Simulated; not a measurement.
Gas-phase electronic energies from the program, PBE0-D4/def2-TZVP geometries. CCSD(T)/CBS adds triple-zeta CCSD(T) − MP2 to the extrapolated MP2 energy (def2 sets, frozen cores). DFT in def2-TZVPP. B3LYP here is the variant with VWN-RPA as its local correlation; programs differ in this. def2 core potentials past Kr. For Zr outer-core shells are correlated without core-valence functions, which leaves a few kJ/mol of doubt a bond. One conformer a species, not always the lowest.

Reaction (formal exchange of groups at a Zr–O bond): `C[NH][Zr]([OH])([NH]C)[NH]C` + `CNC(O)F` → `C[NH][Zr]([NH]C)([NH]C)[NH]C` + `OC(O)F`

`C[NH][Zr]([OH])([NH]C)[NH]C`:

```xyz
21

C     2.563    1.189   -1.338
N     1.892    0.557   -0.222
Zr   -0.049   -0.084   -0.173
O    -0.595   -0.923   -1.841
N    -0.201   -1.360    1.418
C     0.115   -2.772    1.430
N    -1.180    1.555    0.291
C    -2.613    1.685    0.138
H     2.982    2.169   -1.075
H     1.855    1.359   -2.156
H     3.378    0.578   -1.747
H     2.534    0.366    0.535
H    -0.884   -1.294   -2.667
H    -0.616   -1.067    2.293
H     0.532   -3.073    0.464
H    -0.766   -3.405    1.604
H     0.864   -3.029    2.190
H    -0.758    2.427    0.581
H    -3.115    1.940    1.081
H    -3.043    0.737   -0.201
H    -2.895    2.444   -0.604
```

`CNC(O)F`:

Cartesian coordinates in Å:
```
C 0.889 0.404 0.910
N 0.486 0.243 -0.479
C -0.848 -0.159 -0.700
O -1.081 -1.444 -0.245
F -1.770 0.616 -0.021
H 0.378 1.228 1.419
H 0.674 -0.514 1.457
H 1.965 0.576 0.948
H 0.703 1.060 -1.032
H -1.084 -0.042 -1.765
H -0.313 -1.969 -0.492
```

`C[NH][Zr]([NH]C)([NH]C)[NH]C`:

Z-matrix (Å, degrees):
```
Zr
C 1 3.219
C 1 3.087 2 136.2
C 1 3.199 2 92.2 3 -115.7
N 1 2.055 2 120.0 3 151.8
N 1 2.051 2 115.3 3 12.4
N 1 2.045 2 19.0 3 92.6
C 1 3.191 2 139.5 3 145.0
N 1 2.050 2 89.4 3 -96.2
H 1 2.648 2 39.2 3 94.3
H 1 2.671 2 88.8 3 -76.5
H 2 1.098 1 123.9 3 -19.6
H 2 1.098 1 122.6 3 -168.6
H 2 1.092 1 82.2 3 86.0
H 3 1.098 1 123.4 2 111.5
H 3 1.097 1 76.3 2 -147.5
H 3 1.098 1 126.1 2 -47.3
H 4 1.098 1 122.0 2 160.8
H 4 1.098 1 125.1 2 10.1
H 4 1.093 1 81.3 2 -94.7
H 5 1.013 1 118.5 2 9.6
H 6 1.010 1 125.5 2 22.5
H 8 1.094 1 80.9 2 -164.8
H 8 1.098 1 122.8 2 -60.9
H 8 1.098 1 124.6 2 91.0
```

`OC(O)F`:

Z-matrix (Å, degrees):
```
C
O 1 1.368
F 1 1.359 2 110.7
O 1 1.380 2 113.2 3 -117.0
H 1 1.095 2 106.9 3 117.6
H 2 0.966 1 107.6 3 63.9
H 4 0.962 1 107.9 2 -60.7
```

| level | ΔE (kJ/mol) | difference from CCSD(T)/CBS |
| --- | --- | --- |
| PBE-D4 | 75.1 | -7.4 |
| r2SCAN-D4 | 80.5 | -2.0 |
| PBE0-D4 | 77.2 | -5.3 |
| B3LYP-D4 | 80.0 | -2.5 |
| ωB97X-V | 85.3 | 2.8 |
| ωB97M-V | 84.1 | 1.6 |
| B2PLYP | 83.0 | 0.5 |
| PBE | 77.8 | -4.7 |
| r2SCAN | 82.1 | -0.4 |
| PBE0 | 80.1 | -2.4 |
| B3LYP | 83.7 | 1.2 |
| HF/def2-TZVPP | 86.7 | 4.2 |
| MP2/def2-TZVPP | 80.1 | -2.4 |
| SCS-MP2/def2-TZVPP | 80.7 | -1.8 |
| CCSD/def2-TZVPP | 79.8 | -2.7 |
| CCSD(T)/def2-TZVPP | 77.4 | -5.1 |
| HF/def2-QZVPP | 87.0 | 4.5 |
| MP2/def2-QZVPP | 83.2 | 0.7 |
| SCS-MP2/def2-QZVPP | 83.7 | 1.2 |
| HF/CBS(def2) | 87.1 | 4.6 |
| MP2/CBS(def2) | 85.2 | 2.7 |
| CCSD/CBS(def2) | 84.9 | 2.4 |
| CCSD(T)/CBS | 82.5 | 0 |

Largest T1 diagnostic among the species: 0.016.

In def2-TZVPP, CCSD(T) changes the Hartree–Fock value by −9.3 kJ/mol (the triples alone add −2.4 kJ/mol) and MP2 changes it by −6.5 kJ/mol. The D4 term adds −3.7 kJ/mol with B3LYP and −2.8 kJ/mol with PBE0; it sums over pairs of atoms, weighted by their polarisabilities, and B3LYP, whose exchange is more repulsive, gets the larger term.

CCSD(T)/CBS has its own doubt, a few kJ/mol and more with outer-core shells, so smaller differences from it don't rank the levels.

Wall-clock times of runs on species here (7 to 25 atoms): PBE0-D4/def2-TZVPP single point (4 runs), 1.8 to 13 s each on 2 to 4 threads, plus one NVIDIA H100 GPU for 2 of the runs; r2SCAN-D4/def2-TZVPP single point (4 runs), 3.2 to 14 s each on 2 to 4 threads, plus one NVIDIA H100 GPU for 2 of the runs; wB97X-V/def2-TZVPP single point (4 runs), 4.8 to 12 s each on 2 to 4 threads, plus one NVIDIA H100 GPU for 2 of the runs; wB97M-V/def2-TZVPP single point (4 runs), 7 to 15 s each on 2 to 4 threads, plus one NVIDIA H100 GPU for 2 of the runs; PBE0-D4/def2-TZVP relaxation (4 runs), 15 s to 2.8 min each on 2 to 4 threads, plus one NVIDIA H100 GPU for 2 of the runs; CCSD(T)/def2-TZVPP single point (4 runs), 44 s to 1.8 min each on 2 to 4 threads, plus one NVIDIA H100 GPU for 2 of the runs. They ran on various AMD EPYC and Arm Neoverse processors. The hosts and some GPUs were shared, and the program was a development build.
